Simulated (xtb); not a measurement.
The xtb input:
```
$ xtb mol.xyz --gfn 1 --opt --json

# file mol.xyz
3

Ge    -0.07159637    -0.04389583     0.90480726
Br     0.85258143    -1.46657055    -0.46564248
Br    -0.92809706     1.47266063    -0.54076291
```

**Question.** What does this run give for the total energy at the end of the optimisation, HOMO-LUMO gap?

**Answer.** 
The total energy at the end of the optimisation is -9.5029 Eh and the HOMO-LUMO gap comes out as 2.27 eV.
